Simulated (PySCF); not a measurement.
C₂H₆MgS, SMILES [CH3][Mg][S]C. Atoms are numbered in the order given.

```xyz
10

Mg    -0.5769     0.3025     0.7421
C     -2.0668     1.3468     1.7716
H     -2.3121     0.8566     2.7299
H     -3.0019     1.4067     1.1879
H     -1.7576     2.3808     2.0030
S      1.0933    -0.8862    -0.3462
C      0.9892    -0.2780    -2.0902
H      0.0147    -0.5010    -2.5485
H      1.7636    -0.8069    -2.6633
H      1.1884     0.8011    -2.1643
```
Charge 0, spin multiplicity 1.

Geometry optimised at B3LYP-D3(BJ)/def2-SVP. The structure was generated by enumeration; whether it is a known compound was not checked. One conformer was computed; it need not be the lowest.

Two levels are set side by side: PBE/pcSseg-1 (PySCF) and PBE0/pcSseg-1 (PySCF). GIAO shifts against H2S (³³S), TMS (¹H), TMS (¹³C) at the same level; non-relativistic, no solvent, atoms listed together averaged. Differences are taken from unrounded values.

```tsv
quantity	PBE
δ(¹³C) of C2 (ppm)	-20.4
δ(¹H) of H3, H4, H5 (ppm)	-0.44
δ(³³S) of S6 (ppm)	26.5
δ(¹³C) of C7 (ppm)	13.2
δ(¹H) of H8, H9, H10 (ppm)	2.32
```

Task: These are the PBE values. What does PBE0 give? (An estimate is asked for; the answer gives what the named calculation found.)

Result: 
```tsv
quantity	PBE0	PBE minus PBE0
δ(¹³C) of C2 (ppm)	-20.6	0.2
δ(¹H) of H3, H4, H5 (ppm)	-0.49	0.05
δ(³³S) of S6 (ppm)	-5.6	32.1
δ(¹³C) of C7 (ppm)	12.4	0.9
δ(¹H) of H8, H9, H10 (ppm)	2.25	0.07
```

Rough cost on one machine, each run with all the roots and properties that it gave: PBE0 against PBE within a factor of 2.
